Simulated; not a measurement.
Two members of one family (Series TiMe3X), computed with an electronic-structure code in the gas phase. The two geometries come from different levels. Binding counts from free atoms in the multiplicity of their measured ground term, without zero-point energy. Names give formal oxidation states. A dash marks a value that wasn't run or was left out as unsound. The structures are stationary points that may keep the symmetry of their start. Remarks come from the PBE and PBE0 runs and from stability tests at other levels; not every state was tested. HOMO above LUMO (over both spins in singlets and doublets, within one spin in higher multiplets; at PBE or PBE0), or a gap under 0.15 eV within one spin, warns that the state may not be the lowest or that an electron is smeared out.

First: TiHMe3 (singlet, charge 0, PBE0-D4/def2-SVP geometry).

```xyz
14

Ti   -0.063    0.460    0.131
H    -0.276    2.106    0.556
C     0.804   -0.511    1.702
H     1.124    0.298    2.388
H     1.686   -1.099    1.401
H     0.082   -1.161    2.224
C     1.149    0.381   -1.511
H     0.984    1.330   -2.056
H     0.906   -0.465   -2.177
H     2.207    0.320   -1.207
C    -1.891   -0.332   -0.309
H    -2.026   -0.431   -1.399
H    -2.617    0.410    0.078
H    -2.071   -1.304    0.179
```

```json
{"level": "PBE-D4/def2-SVP", "HOMO (eV)": "-6.31", "LUMO (eV)": "-2.78", "gap (eV)": "3.53", "vertical IE (eV)": "–", "binding per atom (eV)": "3.75"}
{"level": "PBE-D4/def2-TZVP", "HOMO (eV)": "-6.34", "LUMO (eV)": "-2.85", "gap (eV)": "3.49", "vertical IE (eV)": "9.20", "binding per atom (eV)": "–"}
{"level": "B3LYP-D4/6-31G", "HOMO (eV)": "-7.36", "LUMO (eV)": "-1.60", "gap (eV)": "5.76", "vertical IE (eV)": "–", "binding per atom (eV)": "3.64"}
{"level": "PBE0-D4/def2-SVP", "HOMO (eV)": "-7.74", "LUMO (eV)": "-1.50", "gap (eV)": "6.24", "vertical IE (eV)": "–", "binding per atom (eV)": "3.65"}
{"level": "PBE0-D4/def2-TZVP", "HOMO (eV)": "-7.71", "LUMO (eV)": "-1.52", "gap (eV)": "6.20", "vertical IE (eV)": "9.52", "binding per atom (eV)": "3.63"}
```

Metal–donor distances: 1 × H 1.71 Å, 3 × C 2.04 Å. Remarks: gap within one spin near zero at PBE or PBE0 (+1 doublet).

Second: Ti(OPh)Me3 (singlet, charge 0, r2SCAN-D4/def2-SVP geometry).

```xyz
25

Ti    0.789   -1.379    0.770
O     0.022    0.024   -0.022
C    -0.584    1.071   -0.605
C     0.184    2.143   -1.088
C    -0.453    3.228   -1.693
C    -1.845    3.256   -1.821
C    -2.604    2.185   -1.337
C    -1.983    1.092   -0.729
H     1.272    2.105   -0.981
H     0.148    4.062   -2.069
H    -2.338    4.110   -2.297
H    -3.694    2.197   -1.432
H    -2.560    0.247   -0.345
C     2.843   -1.165    0.807
H     3.264   -2.119    1.179
H     3.136   -0.354    1.496
H     3.260   -0.956   -0.193
C     0.323   -3.112   -0.249
H     0.618   -3.974    0.379
H     0.890   -3.151   -1.197
H    -0.755   -3.182   -0.473
C     0.107   -1.551    2.709
H    -0.975   -1.780    2.721
H     0.282   -0.619    3.275
H     0.654   -2.379    3.198
```

Task: What does the change do? Estimate second minus first.

Result: 
| level | Δ HOMO (eV) | Δ LUMO (eV) | Δ gap (eV) | Δ vertical IE (eV) | Δ binding per atom (eV) |
| --- | --- | --- | --- | --- | --- |
| PBE-D4/def2-SVP | 0.68 | 0.20 | -0.48 | – | 0.94 |
| PBE-D4/def2-TZVP | 0.64 | 0.21 | -0.44 | -1.25 | – |
| B3LYP-D4/6-31G | 1.14 | 0.10 | -1.04 | – | 0.79 |
| PBE0-D4/def2-SVP | 1.13 | -0.04 | -1.17 | – | 0.92 |
| PBE0-D4/def2-TZVP | 1.09 | -0.01 | -1.09 | -1.31 | 0.89 |

Metal–donor distances: 1 × O 1.78 Å, 3 × C 2.06 to 2.07 Å. Remarks: restricted SCF unstable in HF, gap within one spin near zero at PBE or PBE0 (+1 doublet).

Wall-clock times: PBE-D4/def2-SVP single point (2 runs, 14 to 25 atoms), 1.4 to 6 s each; B3LYP-D4/6-31G single point (2 runs, 14 to 25 atoms), 1.4 to 6.5 s each; PBE0-D4/def2-SVP single point (2 runs, 14 to 25 atoms), 1.6 to 10 s each; PBE-D4/def2-TZVP single point (6 runs, 14 to 25 atoms), 2.1 to 59 s each; PBE0-D4/def2-TZVP single point (7 runs, 14 to 25 atoms), 2.9 s to 2.9 min each; PBE0-D4/def2-SVP relaxation (14 atoms), 49 s; r2SCAN-D4/def2-SVP relaxation (25 atoms), 3.1 min. They ran on 4 threads of Arm Neoverse V1 or Intel Xeon Platinum 8259CL. Launch command of the longest: `dft run in.yaml --threads 4 --pin off --events-out ev --progress --plain --max-ram 6963MiB`. Each time covers all that its run computed. The hosts were shared, and the program was a development build.
